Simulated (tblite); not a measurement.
Parent: `[CH2:1]=[C:2]1[CH2:3][C@@H:4]([C:5]#[N:6])[SiH2:7]1`, C5H7NSi.

Computed geometry: GFN2-xTB, gas phase. One conformer each, not checked by frequencies here.

```
coordinate of the parent    value
                   C1=C2  1.322 Å
                   C2–C3  1.513 Å
                   C3–C4  1.550 Å
                   C4–C5  1.421 Å
                   C5≡N6  1.147 Å
                  C4–Si7  1.946 Å
                  C2–Si7  1.892 Å
                C1–C2–C3   127.9°
               C1–C2–Si7   137.3°
               C3–C2–Si7    94.7°
                C2–C3–C4    98.9°
                C3–C4–C5   113.9°
               C3–C4–Si7    91.4°
               C5–C4–Si7   115.6°
                C4–C5–N6   177.9°
               C2–Si7–C4    74.7°
```

**Question.** How does the shared frame change in `[CH2:1]=[C:2]1[CH2:3][C@@:4]([C:5]#[N:6])([CH2:7][C:8]#[N:9])[SiH2:10]1` with C3–C4–C7–C8 55°, C7H8N2Si? Atoms pair as C1 = C1, C2 = C2, C3 = C3, C4 = C4, C5 = C5, N6 = N6, Si7 = Si10 (parent first).

**Answer.** 
```tsv
parent	relative	value in the relative	change
C1=C2	C1=C2	1.322 Å	0.000
C2–C3	C2–C3	1.513 Å	0.000
C3–C4	C3–C4	1.551 Å	+0.001
C4–C5	C4–C5	1.425 Å	+0.004
C5≡N6	C5≡N6	1.146 Å	-0.001
C4–Si7	C4–Si10	1.960 Å	+0.014
C2–Si7	C2–Si10	1.888 Å	-0.004
C1–C2–C3	C1–C2–C3	127.8°	-0.1
C1–C2–Si7	C1–C2–Si10	137.1°	-0.2
C3–C2–Si7	C3–C2–Si10	95.1°	+0.4
C2–C3–C4	C2–C3–C4	99.2°	+0.3
C3–C4–C5	C3–C4–C5	112.4°	-1.5
C3–C4–Si7	C3–C4–Si10	91.1°	-0.3
C5–C4–Si7	C5–C4–Si10	113.3°	-2.3
C4–C5–N6	C4–C5–N6	178.4°	+0.5
C2–Si7–C4	C2–Si10–C4	74.6°	-0.1
```

Of the parent's bonds, C4–Si7 changes most (+0.014 Å). Bonds of the relative outside the shared frame: C4–C7 1.537, C7–C8 1.439, C8≡N9 1.143 Å. Point group C1 → C1.

Run times: of two timed runs behind this (GFN2-xTB geometry optimisation; inputs of 14 to 18 atoms), the shorter took 0.78 s of wall time and the longer 1.8 s, on one thread of Arm Neoverse N1. The hosts were shared with other jobs, which can slow a run.
